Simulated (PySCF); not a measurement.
Unrelated species, one level of theory. Theory: TDDFT CAM-B3LYP/def2-SVPD, vertical, gas phase, core orbitals frozen in the response in PySCF. Geometries: GFN2-xTB; one conformer of each isolated species. Triplets are in the Tamm–Dancoff approximation. 'Strongest' means the level of largest summed f among the lowest 8 singlets; it needn't be the same kind of state in each.

Problem. Rank by computed lowest singlet excitation energy, lowest first.
A. `F[Si@H](CCl)O[SiH3]`
B. `C/C=C(\CC#N)C(Cl)Cl`
C. `C=C([SiH3])[SiH2]F`
D. `N#C[C@@H]1C[C@@H](Cl)C[C@H]1Cl`
E. `O[SiH](O)S[SiH]1CC1`
F. `COc1nc[nH]n1`
G. `C#CC#CC#N`

Solution. G (4.02 eV), E (5.59 eV), C (5.77 eV), F (6.52 eV), B (6.66 eV), A (6.82 eV), D (7.07 eV).

```tsv
SMILES	S1 (eV)	T1 (eV)	LUMO (eV)	HOMO (eV)	strongest (eV)	S1 mainly
C#CC#CC#N	4.02	3.25	-1.41	-9.51	7.31	H-1/H→L/L+1 (≥87%)
O[SiH](O)S[SiH]1CC1	5.59	5.15	0.50	-7.87	6.13	H→L (60%)
C=C([SiH3])[SiH2]F	5.77	4.18	0.11	-9.60	6.90	H-1→L (96%)
COc1nc[nH]n1	6.52	4.69	1.25	-8.39	6.56	H-1→L (98%)
C/C=C(\CC#N)C(Cl)Cl	6.66	4.16	0.07	-9.36	6.66	H→L (60%)
F[Si@H](CCl)O[SiH3]	6.82	6.16	0.80	-9.69	8.33	H→L+1 (80%)
N#C[C@@H]1C[C@@H](Cl)C[C@H]1Cl	7.07	6.43	0.52	-10.03	8.19	H→L (65%)
```

H and L stand for HOMO and LUMO. A slash joins orbitals within 0.01 eV of each other, whose weights are summed (≥ marks a lower bound).

Mean S1 by what the SMILES shows (count): single bonds only 6.20 eV (2); a double or triple bond but no aromatic ring 5.88 eV (4).

Cost: 7 timed runs behind this (TDDFT CAM-B3LYP/def2-SVPD; inputs of 7 to 16 atoms) needed 13 s to 2.3 min of wall time each (median 29 s), on one thread of various Arm Neoverse and Intel Xeon processors (where recorded). Some hosts were shared with other jobs, which can slow a run.
